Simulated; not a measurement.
The numbers below are computed, except where a source is named.
All-electron atom: Th22+ in [Xe] 4f14. Code: a radial shooting solver on a logarithmic mesh with Libxc functionals. Model: non-relativistic Kohn-Sham, LB94 model potential, spin-polarised, spherical densities, point nucleus; relativity is left out, which matters for an element this heavy.

Unscreened Slater integrals over Kohn-Sham orbitals (eV). They are taken over the spin-up orbitals.

| integral | value |
|---|---|
| F0(5p,5p) | 32.358 |
| F2(5p,5p) | 17.519 |
| F0(5p,5s) | 32.795 |
| G1(5p,5s) | 22.791 |
| F0(5p,4f) | 39.891 |
| F2(5p,4f) | 12.451 |
| G2(5p,4f) | 3.6386 |
| G4(5p,4f) | 3.4403 |
| F0(5p,4d) | 39.658 |
| F2(5p,4d) | 12.860 |
| G1(5p,4d) | 3.5575 |
| G3(5p,4d) | 3.6140 |
| F0(5s,5s) | 33.259 |
| F0(5s,4f) | 40.744 |
| G3(5s,4f) | 3.7442 |
| F0(5s,4d) | 40.499 |
| G2(5s,4d) | 3.8512 |
| F0(4f,4f) | 69.218 |
| F2(4f,4f) | 35.876 |
| F4(4f,4f) | 23.205 |
| F6(4f,4f) | 16.909 |
| F0(4f,4d) | 67.022 |
| F2(4f,4d) | 33.358 |
| F4(4f,4d) | 21.600 |
| G1(4f,4d) | 36.005 |
| G3(4f,4d) | 24.107 |
| G5(4f,4d) | 17.488 |
| F0(4d,4d) | 65.940 |
| F2(4d,4d) | 33.799 |
| F4(4d,4d) | 22.852 |

Time and hardware: the calculation behind this needed 0.22 s of wall time on one thread (processor not recorded).
